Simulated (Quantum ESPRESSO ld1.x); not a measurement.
Md LXX, configuration [Ar] 3d10 4s2 4p2. Method: Dirac Kohn-Sham, relativistic LDA (MacDonald-Vosko exchange, VWN5 correlation), spin-unpolarised, spherical densities, point nucleus; open shells fill j = l - 1/2 first; computed with ld1.x of Quantum ESPRESSO 7.5.

Unscreened Slater integrals over Kohn-Sham orbitals (hartree). Large and small components are both included. Empty in this configuration: 4p3/2.

integral,value
"F0(4p1/2,4p1/2)",3.6893
"F0(4p1/2,4s1/2)",3.6408
"G1(4p1/2,4s1/2)",2.3727
"F0(4p1/2,3d5/2)",4.5610
"G3(4p1/2,3d5/2)",0.48267
"F0(4p1/2,3d3/2)",4.6088
"G1(4p1/2,3d3/2)",0.47244
"F0(4p1/2,4p3/2)",3.4814
"G2(4p1/2,4p3/2)",1.6270
"F0(4s1/2,4s1/2)",3.5990
"F0(4s1/2,3d5/2)",4.4575
"G2(4s1/2,3d5/2)",0.45718
"F0(4s1/2,3d3/2)",4.5000
"G2(4s1/2,3d3/2)",0.44455
"F0(4s1/2,4p3/2)",3.4452
"G1(4s1/2,4p3/2)",2.2047
"F0(3d5/2,3d5/2)",7.4200
"F2(3d5/2,3d5/2)",3.8251
"F4(3d5/2,3d5/2)",2.4718
"F0(3d5/2,3d3/2)",7.5861
"F2(3d5/2,3d3/2)",3.8725
"G2(3d5/2,3d3/2)",3.7275
"G4(3d5/2,3d3/2)",2.4065
"F0(3d5/2,4p3/2)",4.1947
"F2(3d5/2,4p3/2)",1.2505
"G1(3d5/2,4p3/2)",0.39631
"G3(3d5/2,4p3/2)",0.40704
"F0(3d3/2,3d3/2)",7.7691
"F2(3d3/2,3d3/2)",3.9395
"F0(3d3/2,4p3/2)",4.2348
"F2(3d3/2,4p3/2)",1.2163
"G1(3d3/2,4p3/2)",0.39496
"G3(3d3/2,4p3/2)",0.39502
"F0(4p3/2,4p3/2)",3.3180
"F2(4p3/2,4p3/2)",1.6958

Time and hardware: the calculation behind this took 0.68 s (wall time) on one thread of Intel Xeon at 2.6 GHz. The host was shared, so the time is rough.
